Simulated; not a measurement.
Program: an electronic-structure code. Geometries: PBE0-D4/def2-TZVP. ΔE: electronic, gas phase. CCSD(T)/CBS is the MP2 limit (def2-TZVPP, def2-QZVPP) plus CCSD(T) − MP2 in def2-TZVPP, frozen cores. DFT in def2-TZVPP. B3LYP here is the variant with VWN-RPA as its local correlation; programs differ in this. For Ga outer-core shells are correlated without core-valence functions, which leaves a few kJ/mol of doubt a bond. Scalar relativity is left out up to krypton. Each species was taken in one conformer, which may not be the lowest.

Reaction (formal exchange of groups at a Zn–Ga bond): `[SiH3][Zn][GaH2]` + `O[SiH3]` → `O[SiH2][Zn][SiH3]` + `[GaH3]`

(1) Is it downhill or uphill in electronic energy at CCSD(T)/CBS, and by how much? (Best estimate.)

(2) What do these levels give: PBE0-D4, B3LYP-D4, B2PLYP, PBE, MP2/def2-QZVPP, CCSD/CBS(def2)? (An estimate is asked.)

Largest T1 diagnostic among the species: 0.014.

Answers

(1) The program gave: Uphill: ΔE = +40.8 kJ/mol.

(2) The program gave: PBE0-D4 33.5, B3LYP-D4 38.0, B2PLYP 39.9, PBE 31.1, MP2/def2-QZVPP 40.4, CCSD/CBS(def2) 42.4 kJ/mol.

From PBE to PBE0 (25 % exact exchange), in def2-TZVPP and without D4, ΔE moves by +3.3 kJ/mol. In def2-TZVPP, CCSD(T) changes the Hartree–Fock value by −9.0 kJ/mol (the triples alone add −1.6 kJ/mol) and MP2 by −8.5 kJ/mol.

Wall-clock times of runs on species here (4 to 10 atoms): PBE0-D4/def2-TZVPP single point (4 runs), 0.75 to 3.4 s each on 2 to 4 threads; CCSD(T)/def2-QZVPP single point, 29 s on 2 threads. They ran on Arm Neoverse V1 or Intel Xeon Platinum 8375C (where recorded). Some hosts were shared, and the program was a development build.
